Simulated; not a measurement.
Consider the hydrogenolysis of a C–S bond: `SC[O][SnH3]` + H₂ → `C[O][SnH3]` + H₂S.

Calculated with an electronic-structure code (gas phase, PBE0-D4/def2-TZVP geometries, no zero-point term in ΔE). CBS: MP2 limit from def2 TZ/QZ plus the TZ coupled-cluster correction, frozen cores. This one scheme is used for every species. Functionals use def2-TZVPP. Elements past krypton have def2 core potentials. For Sn outer-core shells are correlated without core-valence functions, which leaves a few kJ/mol of doubt a bond. One conformer a species, not always the lowest.

`SC[O][SnH3]`:

Z-matrix (Å, degrees):
```
C
O 1 1.377
S 1 1.827 2 114.9
H 1 1.100 2 113.2 3 117.9
H 1 1.093 2 109.0 3 -121.7
Sn 2 1.990 1 119.4 3 -45.8
H 3 1.344 1 96.2 2 -65.0
H 6 1.705 2 107.9 1 -37.8
H 6 1.701 2 109.8 1 86.5
H 6 1.704 2 100.3 1 -155.9
```

H₂:

Cartesian coordinates in Å:
```
H 0.355 0.101 -0.053
H -0.355 -0.101 0.053
```

`C[O][SnH3]`:

Z-matrix (Å, degrees):
```
C
O 1 1.402
H 1 1.100 2 112.6
H 1 1.094 2 108.4 3 118.9
H 1 1.100 2 112.6 3 -122.2
Sn 2 1.967 1 119.0 3 61.1
H 6 1.709 2 107.4 1 -59.6
H 6 1.698 2 103.8 1 -180.0
H 6 1.709 2 107.4 1 59.7
```

H₂S:

Z-matrix (Å, degrees):
```
S
H 1 1.341
H 1 1.341 2 92.3
```

CCSD(T)/CBS gives -10.2 kcal/mol.

(1) Another level gave -11.2 kcal/mol. Which?
A. CCSD/def2-TZVPP
B. PBE/def2-TZVPP
C. PBE-D4/def2-TZVPP
D. SCS-MP2/def2-TZVPP

Largest T1 diagnostic among the species: 0.014.

Results:

(1) D. SCS-MP2/def2-TZVPP -11.2, PBE -9.7, CCSD/def2-TZVPP -12.9, PBE-D4 -7.9 kcal/mol.

In def2-TZVPP, CCSD(T) changes the Hartree–Fock value by +6.5 kcal/mol (the triples alone add +1.8 kcal/mol) and MP2 changes it by +8.2 kcal/mol. From PBE to PBE0 (25 % exact exchange), in def2-TZVPP and without D4, ΔE moves by −1.5 kcal/mol. The D4 term adds +3.0 kcal/mol with B3LYP and +1.6 kcal/mol with PBE0; it sums over pairs of atoms, weighted by their polarisabilities, and B3LYP, whose exchange is more repulsive, gets the larger term.

B3LYP here is the variant with VWN-RPA as its local correlation; programs differ in this.

CCSD(T)/CBS has its own doubt, a few kJ/mol and more with outer-core shells, so smaller differences from it don't rank the levels.

Wall times of runs on species here (2 to 10 atoms): PBE-D4/def2-TZVPP single point (4 runs), 0.1 to 2.5 s each on 2 to 4 threads; PBE0-D4/def2-TZVPP single point (4 runs), 0.05 to 2.9 s each on 2 to 4 threads; PBE0-D4/def2-TZVP vibrational analysis (3 runs), 0.15 s to 1.7 min each on 2 threads; PBE0-D4/def2-TZVP relaxation (4 runs), 0.15 to 28 s each on 2 to 4 threads; CCSD(T)/def2-TZVPP single point (4 runs), 0.1 s to 2.9 min each on 2 to 4 threads. The processor was Arm Neoverse V1 (where recorded). Some hosts were shared with other jobs. The program was a development build.
